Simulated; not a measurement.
Input:

Input:
```yaml
crystal:
  periodic: [false, false, false]
  atoms:
    - {symbol: Al, position_ang: [-0.00000000, -0.00000000, -2.06753599]}
    - {symbol: I, position_ang: [0.00000000, 0.00000000, 0.50713147]}
basis:
  gaussian:
    orbitals: def2-TZVP
hamiltonian:
  xc: {name: r2SCAN}
relax: {f_tol: 0.003, max_steps: 100}
```

Question: Which total energy does the run end on?

Answer: -540.27115 Eh (r2SCAN/def2-TZVP). The basis has 87 functions.
